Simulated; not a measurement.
Trial structure: SiH2F, start shape: trigonal planar.

```xyz
4

Si     0.0337     0.0583     0.0000
H      1.5047     0.0583     0.0000
H     -0.7019     1.3323     0.0000
F     -0.8365    -1.4489     0.0000
```
Charge 0, spin multiplicity 2.

Level of theory: Hartree-Fock/def2-TZVP, unrestricted as run.

After 6 energy evaluations the energy has fallen by 44.4 kJ/mol and the intended bonds are there, in a shape that is trigonal planar. The end point (C2v): first-order saddle, 1419i cm⁻¹. The lowest imaginary mode moves mainly H2, H3. The symmetry of the start probably held the run here.
Pushed off the saddle, the structure relaxes by a further 79.2 kJ/mol and now the bonds are those of the previous point, in a shape that is pyramidal, angles summing to 328° (now against before: sorted bond angles differing by up to 18°). The end point (Cs): minimum.

Final distances Si1–H2 1.475 Å, Si1–H3 1.475 Å, Si1–F4 1.580 Å; angles at Si1 108, 108, 111°.

At the end point <S²> = 0.75. Bonds are judged by distance (1.2 times the sum of covalent radii, 1.32 for bridging hydrogen, 1.5 where pieces are held stiffly; atoms across a flat four-ring of two O, N, S or halogen bridges, and doubly bridged s-block atoms, are not joined).
